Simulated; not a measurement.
Reactions of CH$_{8}$N$_{2}$OSi (`NCO[SiH2]N`).

Isolated molecules relaxed with PBE0-D4/def2-TZVP; ΔE leaves out vibrations. CBS: MP2 limit from def2 TZ/QZ plus the TZ coupled-cluster correction, frozen cores. This one scheme is used for every species, atoms too. For atomizations the MP2-based limit and the directly extrapolated one differ by several kJ/mol either way, and by 10 to 25 for some Ge, Se and Sn compounds, so smaller differences from it don't rank the levels. Functionals use def2-TZVPP. No spin–orbit coupling; open shells (•) take unrestricted orbitals. Spin–orbit coupling would lower the free atoms: a little for C, O, Si. One conformer a species, not always the lowest.

```tsv
reaction	ωB97M-V (kcal/mol)
`NCO[SiH2]N` + H–F → `NCO[SiH2]F` + NH₃	-22.8
`NCO[SiH2]N` → C• + 8 H• + 2 N• + O• + Si•	1122.2
`NCO[SiH2]N` → `NC(O)N[SiH3]`	33.8
`NCO[SiH2]N` + CH₄ → `C[SiH2]OCN` + NH₃	19.7
`NCO[SiH2]N` + H₂ → `CO[SiH2]N` + NH₃	-15.1
`NCO[SiH2]N` → `[CH2]N`• + `N[SiH2][O]`•	96.0
`NCO[SiH2]N` + H–F → `N[SiH2]OCF` + NH₃	-0.6
`NCO[SiH2]N` + `[AlH3]` → `NCO[SiH2][AlH2]` + NH₃	18.7
`NCO[SiH2]N` → `NC(N)(O)[SiH3]`	52.3
`NCO[SiH2]N` + H₂ → `NCO[SiH3]` + NH₃	10.7
```

Q: Give the CCSD(T)/CBS values in the same order. (Best estimate.)

A: Computed: -22.1, 1118.6, 34.3, 19.3, -15.7, 98.9, 1.4, 16.7, 52.9, 10.5 kcal/mol.

Largest T1 diagnostic: 0.018, for `N[SiH2][O]`•.

Wall times of runs on species here (2 to 14 atoms): PBE0-D4/def2-TZVPP single point (16 runs), 0.05 to 6 s each; PBE0-D4/def2-TZVP vibrational analysis (14 runs), 0.15 s to 3.2 min each. They ran on 2 to 4 threads of various AMD EPYC, Arm Neoverse and Intel Xeon processors (where recorded). Some hosts were shared with other jobs. The program was a development build.
